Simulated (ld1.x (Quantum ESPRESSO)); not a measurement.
PBE TM dataset for U (Z = 92), scalar-relativistic all-electron reference.

* Element: U (Z = 92)
* Generator: ld1.x (Quantum ESPRESSO) 7.5
* Type: norm-conserving Troullier–Martins (Kleinman–Bylander form)
* Functional: PBE
* Relativity: scalar-relativistic
* Frozen core: [Xe] 4f14 5d10 6s2
* Valence charge: 12
* Reference configuration: 5f3 6p6 6d1 7s1 7p0 (charge +1)
* Partial waves: 7s (bound): rc 3.55 bohr; 6d (bound): rc 3.40 bohr; 5f (bound): rc 1.70 bohr; 6p (bound): rc 1.85 bohr
* Local potential: the p channel
* Core correction: a·sin(br)/r model core inside 1.60 bohr

All-electron outer shells of the reference configuration (PBE, scalar-relativistic, ld1.x):

| shell | level (eV) | outermost node (bohr) | outermost maximum (bohr) |
| --- | --- | --- | --- |
| 5d | -105.03 | 0.43 | 0.80 |
| 6s | -53.94 | 0.78 | 1.35 |
| 6p | -29.31 | 0.89 | 1.61 |
| 5f | -9.38 | 0.44 | 1.05 |
| 7s | -9.29 | 1.74 | 3.33 |
| 6d | -7.87 | 1.07 | 2.35 |
| 7p | -5.34 | 2.19 | 4.44 |

**Question.** Does the generator finish with these settings?

**Answer.** Yes, a potential is produced.

**Question.** Estimate the cutoffs (Ry, on a coarse ladder) from which the occupation-weighted sum of valence levels, in a spherical-Bessel basis at the reference potential, stays within 10 and 1 mRy of its value at 400 Ry.

**Answer.** 90 Ry and 100 Ry.

**Question.** What does a ghost test show?

**Answer.** Ghost state, extra bound levels that the all-electron valence spectrum of the same l lacks: s at -3.1 eV. A true bound ghost makes a file unfit for plane-wave use. The logarithmic derivative shows an extra or strongly shifted pseudo pole above the reference energy (s near -0.20 Ry).

**Question.** Which valence shell sets the plane-wave cutoff?

**Answer.** 5f: its level needs 100 Ry to come within 1 mRy, against 50 Ry for 6p.

Its largest configuration-test error is -205 meV (5f4 6p6 6d1 7s0 7p0). 1 of 7 tests not solved or not reliable. Not counted: 5f3 6p6 6d0 7s2 7p1 (solver errors, printed error -1.9 eV).

The run behind this needed 6.9 s on one thread (processor not recorded).
